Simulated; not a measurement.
The gradient vanishes at this geometry of SiH5.

```xyz
6

Si     0.1899     0.0000    -0.0742
H      1.0714     0.0000     1.1037
H      0.5075     1.1586    -0.9510
H     -1.1382     0.8137     0.4363
H     -1.1382    -0.8137     0.4363
H      0.5075    -1.1586    -0.9510
```
Charge 0, spin multiplicity 2.

**Question.** Is this stationary point a minimum or a saddle point for Hartree-Fock/def2-TZVP, unrestricted? Give the evidence from the Hessian.

**Answer.** First-order saddle, 1058i cm⁻¹. Vibrational wavenumbers (cm⁻¹): 1058i, 276, 844, 940, 997, 1024, 1154, 1159, 1565, 2206, 2255, 2344. The lowest imaginary mode moves mainly H4, H5, H6, H3. Stepping along it and relaxing lowers the energy by 27.2 kcal/mol: it ends as separated H4Si + H (closest contact H5···H6 4.9 Å), SMILES [H].[SiH4], and the point group is then C1 (very flat minimum (lowest mode 8 cm⁻¹; its symmetry is not resolved)). At the final point <S²> = 0.75. At the end point: Which piece holds the spin is not read from the run. At the end point: Distances between the pieces and their soft modes are only loosely converged.
